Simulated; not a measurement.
All-electron atom: the protactinium ion Pa+ in [Hg] 5f2.5 6p5.5 7s2 (fractional occupations, a model configuration). All-electron calculation, Dirac Kohn-Sham, LDA (Slater exchange, Perdew-Wang correlation), spin-unpolarised, spherical densities, finite nucleus; open shells fill j = l - 1/2 first; Fermi nuclear charge, rms radius 5.6995 fm. Program: a radial shooting solver on a logarithmic mesh with Libxc functionals.

Unscreened Slater integrals over Kohn-Sham orbitals (cm^-1). Large and small components are both included. Empty in this configuration: 5f7/2.

integral,value
"F0(5f5/2,5f5/2)",128960
"F2(5f5/2,5f5/2)",62237
"F4(5f5/2,5f5/2)",39908
"F0(5f5/2,7s1/2)",65187
"G3(5f5/2,7s1/2)",5783.3
"F0(5f5/2,6p3/2)",111150
"F2(5f5/2,6p3/2)",51240
"G2(5f5/2,6p3/2)",37553
"G4(5f5/2,6p3/2)",27029
"F0(5f5/2,6p1/2)",120750
"G2(5f5/2,6p1/2)",46633
"F0(5f5/2,5f7/2)",126960
"F2(5f5/2,5f7/2)",61129
"F4(5f5/2,5f7/2)",39155
"G2(5f5/2,5f7/2)",61073
"G4(5f5/2,5f7/2)",39126
"G6(5f5/2,5f7/2)",28446
"F0(7s1/2,7s1/2)",52668
"F0(7s1/2,6p3/2)",63579
"G1(7s1/2,6p3/2)",7832.4
"F0(7s1/2,6p1/2)",64672
"G1(7s1/2,6p1/2)",4816.3
"F0(7s1/2,5f7/2)",64927
"G3(7s1/2,5f7/2)",6188.4
"F0(6p3/2,6p3/2)",102400
"F2(6p3/2,6p3/2)",55917
"F0(6p3/2,6p1/2)",108550
"G2(6p3/2,6p1/2)",56125
"F0(6p3/2,5f7/2)",109950
"F2(6p3/2,5f7/2)",51205
"G2(6p3/2,5f7/2)",38325
"G4(6p3/2,5f7/2)",27450
"F0(6p1/2,6p1/2)",116500
"F0(6p1/2,5f7/2)",119220
"G4(6p1/2,5f7/2)",33166
"F0(5f7/2,5f7/2)",125040
"F2(5f7/2,5f7/2)",60109
"F4(5f7/2,5f7/2)",38469
"F6(5f7/2,5f7/2)",27955

Timing: the run behind this took 0.26 s of wall time on one thread of Arm Neoverse N1. The host was shared with other jobs, which can slow a run.
